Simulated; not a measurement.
Og, 118 electrons, occupied as [Rn] 5f14 6d10 7s2 7p6 (a chosen configuration; the ground configuration is not known).

Calculated with a radial shooting solver on a logarithmic mesh with Libxc functionals: non-relativistic Kohn-Sham, PBE, spin-polarised, spherical densities, point nucleus; relativity is left out, which matters for an element this heavy.

Energy parts (eV):
total: -1260699.37
kinetic: 1260506.22
electron-nucleus: -2982722.33
Hartree: 479239.68
exchange-correlation: -17722.94

Orbitals (lengths in bohr, moments of r in powers of bohr; <r^-3> diverges for s and p1/2; r(90%) holds 90 % of the orbital's charge):
| orbital | occ. | eigenvalue (eV) | <r^-3> | r(90%) | <1/r> | <r^4> |
|---|---|---|---|---|---|---|
| 1s | 2 | -168438.8 | - | 0.0227 | 117.4 | 1.201e-07 |
| 2s | 2 | -30754.72 | - | 0.0811 | 28.13 | 0.00001807 |
| 2p | 6 | -29992.22 | 61120 | 0.0718 | 28.19 | 0.00001105 |
| 3s | 2 | -8458.422 | - | 0.188 | 11.32 | 0.0005390 |
| 3p | 6 | -8064.775 | 14560 | 0.181 | 11.30 | 0.0004564 |
| 3d | 10 | -7328.495 | 2718 | 0.161 | 11.28 | 0.0002773 |
| 4s | 2 | -2480.771 | - | 0.376 | 5.380 | 0.008766 |
| 4p | 6 | -2283.702 | 4224 | 0.375 | 5.318 | 0.008587 |
| 4d | 10 | -1912.532 | 746.7 | 0.369 | 5.202 | 0.007934 |
| 4f | 14 | -1388.092 | 216.2 | 0.347 | 5.038 | 0.006088 |
| 5s | 2 | -658.6370 | - | 0.714 | 2.704 | 0.1160 |
| 5p | 6 | -569.5851 | 1245 | 0.732 | 2.627 | 0.1273 |
| 5d | 10 | -406.2616 | 201.1 | 0.774 | 2.466 | 0.1568 |
| 5f | 14 | -192.1658 | 47.37 | 0.871 | 2.179 | 0.2480 |
| 6s | 2 | -132.4387 | - | 1.42 | 1.294 | 1.823 |
| 6p | 6 | -99.7783 | 287.7 | 1.52 | 1.211 | 2.370 |
| 6d | 10 | -45.2480 | 36.37 | 1.82 | 1.022 | 4.850 |
| 7s | 2 | -14.8640 | - | 3.38 | 0.5326 | 57.28 |
| 7p | 6 | -7.3141 | 34.76 | 4.09 | 0.4472 | 123.9 |

The highest occupied level is 7p at -7.314 eV. Summed over all electrons, <r^2> = 107.7 bohr^2, which gives a Langevin (diamagnetic) susceptibility term of -85.3 x 10^-6 cm^3/mol. The density falls to 0.001 e/bohr^3 at r = 4.90 bohr. Virial ratio -V/T = 2.00015.

The calculation behind this took 0.35 s on one thread (processor not recorded).
